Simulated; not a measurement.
Consider the cleavage of the Si–Si bond: `F[Si](F)([SiH3])Cl` + `CC(C)S` → `CC(C)S[SiH3]` + `F[SiH](F)Cl`.

Isolated molecules relaxed with PBE0-D4/def2-TZVP; ΔE leaves out vibrations. CCSD(T)/CBS is the MP2 limit (def2-TZVPP, def2-QZVPP) plus CCSD(T) − MP2 in def2-TZVPP, frozen cores. Functionals use def2-TZVPP. B3LYP here is the variant with VWN-RPA as its local correlation; programs differ in this. One conformer a species, not always the lowest.

Question: Is it downhill or uphill in electronic energy at CCSD(T)/CBS, and by how much? (Best estimate.)

Answer: the program gave: Downhill: ΔE = -14.8 kcal/mol.

Question: What do these levels give: PBE-D4, B3LYP-D4, ωB97X-V, ωB97M-V, PBE, CCSD(T)/def2-TZVPP? (Best estimate.)

Answer: Computed: PBE-D4 -11.4, B3LYP-D4 -13.3, ωB97X-V -13.3, ωB97M-V -14.7, PBE -10.9, CCSD(T)/def2-TZVPP -14.5 kcal/mol.

Largest T1 diagnostic among the species: 0.012.

From PBE to PBE0 (25 % exact exchange), in def2-TZVPP and without D4, ΔE moves by −1.3 kcal/mol.

Wall-clock times of runs on species here: PBE0-D4/def2-TZVP vibrational analysis (3 runs), 52 s to 1.8 min each. They ran on 2 to 4 threads of Arm Neoverse V1 (where recorded). Some shared hosts; development build.
